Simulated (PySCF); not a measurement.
BrFH3NOSi, SMILES N[Si](O)(F)Br. Atoms are numbered in the order given.

```xyz
8

N     -1.3480     0.5443     1.6256
Si    -0.0162     0.5787     0.5667
O      0.0762     1.9973    -0.2499
F      1.2754     0.3368     1.5046
Br     0.0350    -0.9787    -0.9950
H     -2.2887     0.6377     1.2589
H     -1.3240    -0.0889     2.4178
H     -0.0376     2.7841     0.2943
```
Charge 0, spin multiplicity 1.

The structure is a stationary point at PBE0-D3(BJ)/def2-SVP. This is a generated structure with no PubChem entry under its InChIKey; it may be hypothetical. One conformer was computed; it need not be the lowest.

The numbers are results of PBE/def2-TZVP (PySCF), not measurements.

ESP charges are fitted to the potential on shells at 1.4 to 2.0 van der Waals radii. Atomic charges (e):

```csv
atom,meta-Löwdin,ESP fit,Mulliken,Löwdin
N1,-0.73,-0.90,-0.55,-0.22
Si2,1.33,0.57,0.67,-0.48
O3,-0.72,-0.56,-0.45,-0.07
F4,-0.48,-0.20,-0.27,0.03
Br5,-0.26,-0.12,-0.20,…
H6,0.25,0.38,0.24,…
H7,0.25,0.39,0.24,…
H8,0.36,0.44,0.32,…
```

### Question
What belongs in the gaps? (The exact figures need the calculation; the answer reports its results.)

### Answer

- Br5, Löwdin: 0.22
- H6, Löwdin: 0.17
- H7, Löwdin: 0.17
- H8, Löwdin: 0.19

### Question
Give the Mayer and Wiberg (Löwdin basis) orders of the bonds. (An estimate is asked for; the answer gives what the named calculation found.)

### Answer

```
bond     Mayer  Wiberg
-------  -----  ------
N1–Si2    1.22    1.56
Si2–O3    1.29    1.72
Si2–F4    1.16    1.71
Si2–Br5   1.16    1.76
N1–H6     0.91    0.94
N1–H7     0.91    0.94
O3–H8     0.87    1.00
```
